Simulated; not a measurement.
The numbers below are computed, except where a source is named.
Ionisation ladder of tin, from Sn I to Sn XXII. Each ion is in the ground configuration listed by NIST, and IE = E(next ion) - E(this ion). Code: a radial shooting solver on a logarithmic mesh with Libxc functionals. Model: Dirac Kohn-Sham, relativistic LDA (MacDonald-Vosko exchange, VWN5 correlation), spin-unpolarised, spherical densities, finite nucleus; open shells fill j = l - 1/2 first; Fermi nuclear charge, rms radius 4.6519 fm.

species       configuration  E (hartree)  IE, Delta-SCF (eV)  <r> HOMO (bohr)  IE, NIST (eV)       kind  error (eV)
Sn I      [Kr] 4d10 5s2 5p2  -6165.12821               7.323             3.14          7.344       exp.      -0.021
Sn II     [Kr] 4d10 5s2 5p1  -6164.85912              14.666             2.81         14.633       exp.      +0.033
Sn III        [Kr] 4d10 5s2  -6164.32014              31.397             2.21         30.506       exp.      +0.891
Sn IV         [Kr] 4d10 5s1  -6163.16633              41.490             2.11          40.74       exp.      +0.750
Sn V              [Kr] 4d10  -6161.64161              76.790             1.08          77.03       exp.      -0.240
Sn VI              [Kr] 4d9  -6158.81961              96.134             1.04             94     theory      +2.134
Sn VII             [Kr] 4d8  -6155.28674              116.47             1.01            113     theory        +3.6
Sn VIII            [Kr] 4d7  -6151.00641              137.73            0.985            135     theory        +2.7
Sn IX              [Kr] 4d6  -6145.94480              159.85            0.961            156     theory        +3.9
Sn X               [Kr] 4d5  -6140.07025              182.79            0.938            184     theory        -1.2
Sn XI              [Kr] 4d4  -6133.35276              208.10            0.910            208     theory        +0.1
Sn XII             [Kr] 4d3  -6125.70506              232.72            0.891            232     theory        +0.7
Sn XIII            [Kr] 4d2  -6117.15258              258.07            0.873            258     theory        +0.1
Sn XIV             [Kr] 4d1  -6107.66880              284.10            0.856            282     theory        +2.1
Sn XV                  [Kr]  -6097.22815              380.67            0.797            379     theory        +1.7
Sn XVI    [Ar] 3d10 4s2 4p5  -6083.23867              409.17            0.787            407     theory        +2.2
Sn XVII   [Ar] 3d10 4s2 4p4  -6068.20186              438.11            0.777            437     theory        +1.1
Sn XVIII  [Ar] 3d10 4s2 4p3  -6052.10177              467.43            0.768            466     theory        +1.4
Sn XIX    [Ar] 3d10 4s2 4p2  -6034.92398              508.61            0.742            506     theory        +2.6
Sn XX     [Ar] 3d10 4s2 4p1  -6016.23307              539.22            0.733            537     theory        +2.2
Sn XXI        [Ar] 3d10 4s2  -5996.41705              613.37            0.714            608     theory        +5.4
Sn XXII       [Ar] 3d10 4s1  -5973.87597              643.99            0.707          642.4  semi-emp.        +1.6

Reference values: NIST Atomic Spectra Database (exp. = measured, semi-emp. = semi-empirical, theory = theoretical value adopted there). The ionisation energy per charge of the ion left behind rises most, in proportion, at Sn V ([Kr] 4d10), from 10.372 to 15.358 eV. Against the entries that are not theoretical the mean signed error is +0.8 % and the largest +2.9 %. Spin polarisation and multiplet splitting are left out, so open shells lie too high by an amount that depends on their filling.

Beside tabulated values, note that spin-unpolarised runs miss the spin-polarisation part of the exchange energy of open shells.

Timing: 23 timed runs behind this needed 0.07 to 0.12 s of wall time each (median 0.09 s), on one thread (processor not recorded).
